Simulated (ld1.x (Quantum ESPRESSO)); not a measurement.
**Building the PAW potential for Ac (LDA (PZ), scalar-relativistic).**

| Item | Value |
| --- | --- |
| Element | actinium (Ac) |
| Generator | ld1.x (Quantum ESPRESSO) 7.5 |
| Type | PAW |
| Functional | LDA (PZ) |
| Relativity | scalar-relativistic |
| Frozen core | [Xe] 4f14 5d10 |
| Valence charge | 11 |
| Reference configuration | 5f0 6s2 6p6 6d1 7s1 7p0 (charge +1) |
| Partial waves | 6s (bound): rcut 2.15, rcutus 2.45 bohr; 7s (bound): rcut 2.15, rcutus 2.45 bohr; 6p (bound): rcut 3.05, rcutus 3.95 bohr; 7p (bound, empty): rcut 3.05, rcutus 3.95 bohr; 6d (bound): rcut 3.50, rcutus 4.30 bohr; 6d channel at 0.05 Ry: rcut 3.50, rcutus 4.30 bohr; 5f (bound, empty): rcut 1.60, rcutus 1.80 bohr; 5f channel at 0.6 Ry: rcut 1.60, rcutus 1.80 bohr |
| Local potential | all-electron potential smoothed inside 4.94 bohr (lloc = -1) |
| Core correction | Bessel-smoothed model core, default radius (core density twice the valence density) |
| Augmentation charge | GAUSS, radius 1.50 bohr |

Poles of the logarithmic derivatives, all-electron (AE) and pseudo (PS). s: poles at -0.5, 1.5, 4.6 (AE) and -0.4, 1.9 (PS) Ry. p: poles at 0.1, 2.3 (AE) and 0.1, 2.8 (PS) Ry. d: poles at -0.5, 1.0, 3.5 (AE) and -0.5, 1.1, 4.3 (PS) Ry. f: poles at -0.4, 0.7, 2.6 (AE) and -0.4, 0.7, 3.1 (PS) Ry. Test radius 5.37 bohr.

* Cutoffs needed: 10 Ry and 15 Ry (the cutoffs (Ry, on a coarse ladder) from which the occupation-weighted sum of valence levels, in a spherical-Bessel basis at the reference potential, stays within 10 and 1 mRy of its value at 400 Ry) The cutoffs count occupied waves only; the empty 5f level needs 35 Ry at the loose tolerance.
* Ghost test: no extra level below or beside the all-electron valence levels (s, p, d, f tested) (spherical-Bessel basis up to 400 Ry, 20 bohr box)
* Configuration tests: test run stopped at test 2 of 9 (negative rho)
* Lowest eigenvalue of the overlap operator: 0.09 (d channel)

The calculation behind this took 1.9 s (wall time) on one thread (processor not recorded).
